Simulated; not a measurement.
The nuclear charge of neutral curium is varied continuously with 96 electrons held in [Rn] 5f7 6d1 7s2. Calculated with a radial shooting solver on a logarithmic mesh with Libxc functionals: Dirac Kohn-Sham, PBE, spin-unpolarised, spherical densities, finite nucleus; open shells fill j = l - 1/2 first; Fermi nuclear charge, rms radius 5.8153 fm. By the Hellmann-Feynman theorem dE/dZ = E(electron-nucleus)/Z, the electronic potential at the nucleus (averaged over a nucleus of fixed radius).

Z	E (hartree)	E(electron-nucleus)/Z (hartree)	HOMO	e(HOMO) (eV)	<r> HOMO (bohr)
95.8	-31169.6446	-847.705	6d3/2	-0.965	3.329
95.9	-31254.4965	-849.332	6d3/2	-1.584	3.195
96	-31339.5111	-850.961	6d3/2	-2.241	3.086
96.1	-31424.6887	-852.591	6d3/2	-2.930	2.993
96.2	-31510.0294	-854.223	6d3/2	-3.650	2.912
96.3	-31595.5334	-855.857	6d3/2	-4.398	2.841
96.4	-31681.2009	-857.494	6d3/2	-5.171	2.778
96.5	-31767.0321	-859.132	6d3/2	-5.970	2.720
96.6	-31853.0273	-860.773	6d3/2	-6.791	2.667
96.7	-31939.1867	-862.416	6d3/2	-7.635	2.619
96.8	-32025.5106	-864.061	6d3/2	-8.500	2.574
96.9	-32111.9991	-865.709	6d3/2	-9.386	2.533
97	-32198.6524	-867.359	6d3/2	-10.291	2.494

The central difference of E at Z = 96 is -850.961 hartree, to compare with the third column; the second derivative is -16.3 hartree.

Time and hardware: 13 timed runs behind this took 0.3 to 0.33 s of wall time each (median 0.3 s), on one thread (processor not recorded).
